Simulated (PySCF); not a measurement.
Several orderings of computed values.

Each SMILES stands for a single optimised conformer of the isolated species, non-relativistic unless stated. Electronic properties by PySCF.

Dipoles, sizes and rotational constants follow the conformer. The torsions of the flexible species, by atom-mapped SMILES:
- `[CH3:1][C@@H:2]1[CH:3]=[C:4]1[SiH2:5][Cl:6]`: C3–C4–Si5–Cl6 -127°
- `[O:1]=[S:2](=[O:3])([F:4])[C:5]([F:6])([F:7])[F:8]`: O1–S2–C5–F6 69°
- `[SiH3:1][CH2:2][C@@H:3]1[CH:4]=[C:5]1[Cl:6]`: Si1–C2–C3–C4 145°
- `[O:1]=[c:2]1[cH:3][c:4]1[CH2:5][C:6]([F:7])([F:8])[F:9]`: C3–C4–C5–C6 0°, C4–C5–C6–F7 60°
- `[Cl:1][SiH2:2][C@H:3]1[CH:4]=[CH:5][CH2:6]1`: Cl1–Si2–C3–C4 -170°
- `[CH2:1]=[CH:2][C:3](=[O:4])[C:5]([F:6])=[C:7]([F:8])[F:9]`: C1–C2–C3–O4 0°, C2–C3–C5–F6 0°
- `[CH3:1][C:2]#[C:3][C:4](=[O:5])[C:6]([F:7])([F:8])[F:9]`: C3–C4–C6–F7 -59°

The conformers of `C[P@@]1(=O)C=C(F)CC1` aren't listed.

Question: Rank by static isotropic polarisability, lowest first (CAM-B3LYP/def2-SVPD at GFN2-xTB geometries).
A. `[SiH3]C[C@@H]1C=C1Cl`
B. `FS(C(F)(F)F)(=O)=O`
C. `C[C@@H]1C=C1[SiH2]Cl`
D. `O=c1cc1CC(F)(F)F`

Answer: B (43.1 au), D (60.4 au), C (83.7 au), A (85.7 au).

Question: Rank by smallest rotational constant, highest first (GFN2-xTB).
A. `FC(F)(S(=O)(F)=O)F`
B. `C=C1C[SiH](Cl)C1`
C. `Cl[SiH2][C@@H]1CC=C1`
D. `CC(=O)C#CC(F)(F)F`
E. `[SiH3]C[C@@H]1C=C1Cl`
F. `C(F)(F)(F)Cc1cc1=O`

Answer: A (1.543 GHz), B (1.174 GHz), C (1.106 GHz), E (1.015 GHz), F (0.808 GHz), D (0.656 GHz).

Q: By how much do the two ends of that ranking differ?

A: By 0.887 GHz, between `O=S(=O)(F)C(F)(F)F` and `CC(=O)C#CC(F)(F)F`.

Question: Rank by lowest triplet excitation (Tamm–Dancoff), lowest first (TDA CAM-B3LYP/def2-SVPD at GFN2-xTB geometries).
A. `C=CC(=O)C(F)=C(F)F`
B. `C[P@@]1(=O)C=C(F)CC1`
C. `O=S(=O)(F)C(F)(F)F`
D. `C[C@@H]1C=C1[SiH2]Cl`
E. `[SiH3]C[C@@H]1C=C1Cl`
F. `O=c1cc1CC(F)(F)F`

Answer: A (3.21 eV), D (3.72 eV), E (4.01 eV), F (4.14 eV), B (4.46 eV), C (7.56 eV).

Question: Rank by HOMO energy, lowest first (CAM-B3LYP/def2-SVPD at GFN2-xTB geometries).
A. `FC(F)(F)S(=O)(=O)F`
B. `C[P@@]1(=O)C=C(F)CC1`
C. `FC(=C(F)C(=O)C=C)F`
D. `C[C@@H]1C=C1[SiH2]Cl`
E. `CC#CC(=O)C(F)(F)F`
F. `Cl[SiH2][C@H]1C=CC1`

Answer: A (-12.26 eV), E (-10.16 eV), C (-9.45 eV), B (-9.08 eV), D (-8.78 eV), F (-8.61 eV).

Question: Rank by lowest singlet excitation, lowest first (TDDFT CAM-B3LYP/def2-SVPD at GFN2-xTB geometries).
A. `C=CC(=O)C(F)=C(F)F`
B. `Cl[SiH2][C@H]1C=CC1`
C. `C[C@@H]1C=C1[SiH2]Cl`
D. `FC(F)(C#CC(=O)C)F`
E. `O=S(=O)(F)C(F)(F)F`
F. `O=c1cc1CC(F)(F)F`
G. `ClC1=C[C@H]1C[SiH3]`

Answer: A (3.66 eV), D (4.01 eV), F (4.58 eV), C (5.35 eV), G (6.13 eV), B (6.59 eV), E (8.18 eV).

Question: Rank by HOMO–LUMO gap, highest first (CAM-B3LYP/def2-SVPD at GFN2-xTB geometries).
A. `C[C@@H]1C=C1[SiH2]Cl`
B. `O=S(=O)(F)C(F)(F)F`
C. `CC(=O)C#CC(F)(F)F`
D. `C=C1C[SiH](Cl)C1`
E. `C[P@@]1(=O)C=C(F)CC1`

Answer: B (12.55 eV), E (9.68 eV), D (9.41 eV), A (8.92 eV), C (8.62 eV).

Q: Give the two extremes of that set in kcal/mol.

A: `CC(=O)C#CC(F)(F)F`: 199 kcal/mol; `O=S(=O)(F)C(F)(F)F`: 289 kcal/mol.

Time and hardware: 10 timed runs behind this (TDDFT CAM-B3LYP/def2-SVPD; inputs of 8 to 16 atoms) took 40 s to 3 min of wall time each (median 92 s), on one thread of various Arm Neoverse and Intel Xeon processors (where recorded). Some hosts were shared with other jobs, which can slow a run.
